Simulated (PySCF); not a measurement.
CH5BO3Zn

CH5BO3Zn is a small molecule, neutral, singlet. The structure, one conformer, was relaxed in the gas phase by PBE0-D3(BJ)/def2-SVP. No frequency run checks that it is a minimum.

SMILES: [CH3][Zn][O]B(O)O

Coordinates in Å:
```
O1      1.308    0.208    2.872
B2      0.724    0.114    1.638
O3      1.549   -0.123    0.538
O4     -0.587    0.229    1.385
Zn5    -0.782    0.026   -0.427
C6     -1.254   -0.141   -2.289
H7      0.638    0.373    3.542
H8      2.483   -0.191    0.754
H9     -1.944   -0.984   -2.450
H10    -1.745    0.775   -2.653
H11    -0.355   -0.313   -2.901
```

Shieldings: GIAO PBE0/pcSseg-1. Shifts are against computed references at the same level: C TMS (σ 184.4 ppm), H TMS (σ 31.27 ppm). Core levels by delta-SCF with SCAN, pcX-2 on the ionised atom and pcseg-1 elsewhere, spin-free X2C; from the vacuum level, for chosen atoms.

Give the NMR and core-level values of the distinct atoms.


| atoms | bonded to | σ (ppm) | δ (ppm) | core level (eV) |
| --- | --- | --- | --- | --- |
| O1 | 1 B + 1 H | 255.3 | - | 1s 538.80 |
| B2 | 3 O | 80.5 | - | 1s 197.57 |
| O3 | 1 B + 1 H | 256.4 | - | 1s 538.93 |
| O4 | 1 B + 1 Zn | 219.7 | - | 1s 536.88 |
| Zn5 | 1 C + 1 O | 1681.1 | - | - |
| C6 | 1 Zn + 3 H | 203.7 | -19.3 | 1s 290.02 |
| H7 | 1 O | 28.45 | 2.81 | - |
| H8 | 1 O | 28.47 | 2.80 | - |
| H9 H10 H11 | 1 C | 31.49 | -0.22 | - |

Values are those of this one static structure, with the three H of a rotating XH3 group averaged; atoms that internal rotation interchanges would show their mean in an NMR spectrum.

Which of O1, O3, O4 holds its core electrons tightest, and by how much against the loosest?

O3 (bonded to 1 B + 1 H), by 2.05 eV over O4 (bonded to 1 B + 1 Zn).

By CAM-B3LYP/def2-SVPD (TDDFT singlets, Tamm-Dancoff triplets, ionisation by delta-SCF), where does absorption start, and what does vertical ionisation take?

The lowest singlet lies at 7.14 eV (f 0.050), the strongest of the first 6 at 7.14 eV (f 0.254), the lowest triplet at 6.20 eV; vertical ionisation takes 10.58 eV.

The 3 runs behind this took 3 min in all, one thread each of AMD EPYC 7R43 64-Core on a shared host, launched as `OMP_NUM_THREADS=1 python cluster_run.py task.json out`.
